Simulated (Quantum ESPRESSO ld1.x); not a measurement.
The chromium ion Cr4+, configuration [Ne] 3s2 3p5.5 3d2 4s0.5 (fractional occupations, a model configuration). Method: scalar-relativistic Kohn-Sham, LDA (Slater exchange, Perdew-Zunger correlation), spin-polarised, spherical densities, point nucleus; open shells are filled with parallel spins first; computed with ld1.x of Quantum ESPRESSO 7.5.

Unscreened Slater integrals over Kohn-Sham orbitals (eV). They are taken over the spin-up orbitals.

integral,value
"F0(4s,4s)",11.275
"F0(4s,3d)",13.981
"G2(4s,3d)",1.6554
"F0(4s,3p)",14.156
"G1(4s,3p)",1.2329
"F0(4s,3s)",14.231
"G0(4s,3s)",0.90011
"F0(3d,3d)",25.154
"F2(3d,3d)",12.117
"F4(3d,3d)",7.6391
"F0(3d,3p)",25.984
"F2(3d,3p)",12.617
"G1(3d,3p)",15.503
"G3(3d,3p)",9.5590
"F0(3d,3s)",26.483
"G2(3d,3s)",11.945
"F0(3p,3p)",27.076
"F2(3p,3p)",13.640
"F0(3p,3s)",27.590
"G1(3p,3s)",18.342
"F0(3s,3s)",28.154

Derived for the open shells (J is the average intra-shell exchange parameter used in DFT+U). 3p: J = F2/5 = 2.728 eV. 3d: Racah B = F2/49 - 5 F4/441 = 0.1607 eV, C = 35 F4/441 = 0.6063 eV, C/B = 3.77, F4/F2 = 0.630, J = (F2 + F4)/14 = 1.411 eV.

The calculation behind this took 0.66 s on one thread (processor not recorded).
